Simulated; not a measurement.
Reaction (redistribution): `C[SiH](N)CN` + `C#C[SiH2][GaH2]` → `C[SiH](N)[GaH2]` + `C#C[SiH2]CN`

Isolated molecules relaxed with PBE0-D4/def2-TZVP; ΔE leaves out vibrations. CCSD(T)/CBS is the MP2 limit (def2-TZVPP, def2-QZVPP) plus CCSD(T) − MP2 in def2-TZVPP, frozen cores. DFT in def2-TZVPP. B3LYP here is the variant with VWN-RPA as its local correlation; programs differ in this. For Ga outer-core shells are correlated without core-valence functions, which leaves a few kJ/mol of doubt a bond. Scalar relativity is left out up to krypton. Each species was taken in one conformer, which may not be the lowest.

| level | ΔE (kJ/mol) | difference from CCSD(T)/CBS |
| --- | --- | --- |
| r2SCAN-D4 | 15.0 | 2.8 |
| ωB97X-V | 13.8 | 1.6 |
| B3LYP | 12.6 | 0.4 |
| HF/def2-TZVPP | 12.8 | 0.6 |
| MP2/def2-TZVPP | 13.1 | 0.9 |
| HF/def2-QZVPP | 12.7 | 0.5 |
| MP2/def2-QZVPP | 12.2 | 0.0 |
| SCS-MP2/def2-QZVPP | 11.5 | -0.7 |
| HF/CBS(def2) | 12.6 | 0.4 |
| CCSD/CBS(def2) | 12.2 | 0.0 |
| CCSD(T)/CBS | 12.2 | 0 |

Largest T1 diagnostic among the species: 0.014.

CCSD(T)/CBS has its own doubt, a few kJ/mol and more with outer-core shells, so smaller differences from it don't rank the levels.

Wall times of runs on species here (9 to 15 atoms): PBE0-D4/def2-TZVPP single point (4 runs), 1.7 to 5.5 s each; CCSD(T)/def2-TZVPP single point (4 runs), 43 s to 16 min each. They ran on 2 to 4 threads of Arm Neoverse V1 or Intel Xeon 6975P-C. The hosts were shared, so the times are rough. The program was a development build.
